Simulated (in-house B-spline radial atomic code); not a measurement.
Spin-orbit splittings of orbital energies (j = l + 1/2 less j = l - 1/2) and ratios of mean radii (lower j over upper j) along the 24-electron series, configuration [Ar] 3d6. Computed with a B-spline radial code for spherical atoms: Dirac-Hartree-Fock, average of the configuration, finite nuclei.

For ions that NIST doesn't list, the configuration is carried over from the isoelectronic series.

```json
{"ion": "Cf74+", "Z": "98", "splitting of 3p (eV)": "1360.39", "radius ratio of 3p": "0.87443", "splitting of 2p (eV)": "5323.54", "radius ratio of 2p": "0.78976", "splitting of 3d (eV)": "272.52", "radius ratio of 3d": "0.95881"}
{"ion": "Es75+", "Z": "99", "splitting of 3p (eV)": "1436.08", "radius ratio of 3p": "0.8711", "splitting of 2p (eV)": "5609.49", "radius ratio of 2p": "0.78439", "splitting of 3d (eV)": "285.64", "radius ratio of 3d": "0.9579"}
{"ion": "Fm76+", "Z": "100", "splitting of 3p (eV)": "1515.59", "radius ratio of 3p": "0.86768", "splitting of 2p (eV)": "5909.58", "radius ratio of 2p": "0.77891", "splitting of 3d (eV)": "299.23", "radius ratio of 3d": "0.95697"}
{"ion": "Md77+", "Z": "101", "splitting of 3p (eV)": "1599.17", "radius ratio of 3p": "0.86419", "splitting of 2p (eV)": "6224.71", "radius ratio of 2p": "0.77331", "splitting of 3d (eV)": "313.32", "radius ratio of 3d": "0.95604"}
{"ion": "No78+", "Z": "102", "splitting of 3p (eV)": "1687", "radius ratio of 3p": "0.8606", "splitting of 2p (eV)": "6555.59", "radius ratio of 2p": "0.76759", "splitting of 3d (eV)": "327.91", "radius ratio of 3d": "0.95509"}
{"ion": "Lr79+", "Z": "103", "splitting of 3p (eV)": "1779.27", "radius ratio of 3p": "0.85693", "splitting of 2p (eV)": "6902.95", "radius ratio of 2p": "0.76175", "splitting of 3d (eV)": "343.02", "radius ratio of 3d": "0.95413"}
{"ion": "Rf80+", "Z": "104", "splitting of 3p (eV)": "1876.31", "radius ratio of 3p": "0.85317", "splitting of 2p (eV)": "7267.96", "radius ratio of 2p": "0.75577", "splitting of 3d (eV)": "358.67", "radius ratio of 3d": "0.95316"}
{"ion": "Db81+", "Z": "105", "splitting of 3p (eV)": "1978.33", "radius ratio of 3p": "0.84931", "splitting of 2p (eV)": "7651.46", "radius ratio of 2p": "0.74966", "splitting of 3d (eV)": "374.85", "radius ratio of 3d": "0.95218"}
{"ion": "Sg82+", "Z": "106", "splitting of 3p (eV)": "2085.62", "radius ratio of 3p": "0.84535", "splitting of 2p (eV)": "8054.5", "radius ratio of 2p": "0.74341", "splitting of 3d (eV)": "391.6", "radius ratio of 3d": "0.95119"}
{"ion": "Bh83+", "Z": "107", "splitting of 3p (eV)": "2198.46", "radius ratio of 3p": "0.84128", "splitting of 2p (eV)": "8478.2", "radius ratio of 2p": "0.73701", "splitting of 3d (eV)": "408.91", "radius ratio of 3d": "0.95018"}
{"ion": "Hs84+", "Z": "108", "splitting of 3p (eV)": "2317.2", "radius ratio of 3p": "0.83712", "splitting of 2p (eV)": "8923.84", "radius ratio of 2p": "0.73047", "splitting of 3d (eV)": "426.81", "radius ratio of 3d": "0.94916"}
{"ion": "Mt85+", "Z": "109", "splitting of 3p (eV)": "2442.02", "radius ratio of 3p": "0.83285", "splitting of 2p (eV)": "9392.15", "radius ratio of 2p": "0.72379", "splitting of 3d (eV)": "445.31", "radius ratio of 3d": "0.94814"}
{"ion": "Ds86+", "Z": "110", "splitting of 3p (eV)": "?", "radius ratio of 3p": "?", "splitting of 2p (eV)": "?", "radius ratio of 2p": "?", "splitting of 3d (eV)": "?", "radius ratio of 3d": "?"}
{"ion": "Rg87+", "Z": "111", "splitting of 3p (eV)": "2711.89", "radius ratio of 3p": "0.82395", "splitting of 2p (eV)": "10404.3", "radius ratio of 2p": "0.70994", "splitting of 3d (eV)": "484.15", "radius ratio of 3d": "0.94604"}
{"ion": "Cn88+", "Z": "112", "splitting of 3p (eV)": "?", "radius ratio of 3p": "?", "splitting of 2p (eV)": "?", "radius ratio of 2p": "?", "splitting of 3d (eV)": "?", "radius ratio of 3d": "?"}
{"ion": "Fl90+", "Z": "114", "splitting of 3p (eV)": "?", "radius ratio of 3p": "?", "splitting of 2p (eV)": "?", "radius ratio of 2p": "?", "splitting of 3d (eV)": "?", "radius ratio of 3d": "?"}
{"ion": "Mc91+", "Z": "115", "splitting of 3p (eV)": "3343.99", "radius ratio of 3p": "0.80464", "splitting of 2p (eV)": "12774.9", "radius ratio of 2p": "0.68018", "splitting of 3d (eV)": "569.66", "radius ratio of 3d": "0.94172"}
{"ion": "Lv92+", "Z": "116", "splitting of 3p (eV)": "3524.09", "radius ratio of 3p": "0.79946", "splitting of 2p (eV)": "13450.8", "radius ratio of 2p": "0.67228", "splitting of 3d (eV)": "592.75", "radius ratio of 3d": "0.9406"}
{"ion": "Ts93+", "Z": "117", "splitting of 3p (eV)": "3714.27", "radius ratio of 3p": "0.79414", "splitting of 2p (eV)": "14164.9", "radius ratio of 2p": "0.66417", "splitting of 3d (eV)": "616.56", "radius ratio of 3d": "0.93948"}
{"ion": "Og94+", "Z": "118", "splitting of 3p (eV)": "3915.11", "radius ratio of 3p": "0.78866", "splitting of 2p (eV)": "14919.6", "radius ratio of 2p": "0.65586", "splitting of 3d (eV)": "641.09", "radius ratio of 3d": "0.93835"}
```

(1) Fill in the row of Ds86+.

(2) Fill in the row of Cn88+.

(3) Fill in the row of Fl90+.

(4) With what power of Z does the column «splitting of 3p (eV)» change over this range?

Answers

(1) splitting of 3p (eV): 2573.43; radius ratio of 3p: 0.82846; splitting of 2p (eV): 9885.08; radius ratio of 2p: 0.71695; splitting of 3d (eV): 464.42; radius ratio of 3d: 0.9471.

(2) splitting of 3p (eV): 2857.67; radius ratio of 3p: 0.81932; splitting of 2p (eV): 10950.9; radius ratio of 2p: 0.70277; splitting of 3d (eV): 504.53; radius ratio of 3d: 0.94498.

(3) splitting of 3p (eV): 3173.17; radius ratio of 3p: 0.80967; splitting of 2p (eV): 12134.1; radius ratio of 2p: 0.6879; splitting of 3d (eV): 547.27; radius ratio of 3d: 0.94282.

(4) A fit of the logarithm of its size against log Z from Z = 98 to 118 has slope 5.68. An unscreened hydrogenic electron would give 4 at low Z; screening makes the apparent power larger near the neutral end, and relativity raises it again at high Z.

Timing: 20 timed runs behind this took 0.32 to 0.89 s of wall time each (median 0.54 s), on one thread (processor not recorded).
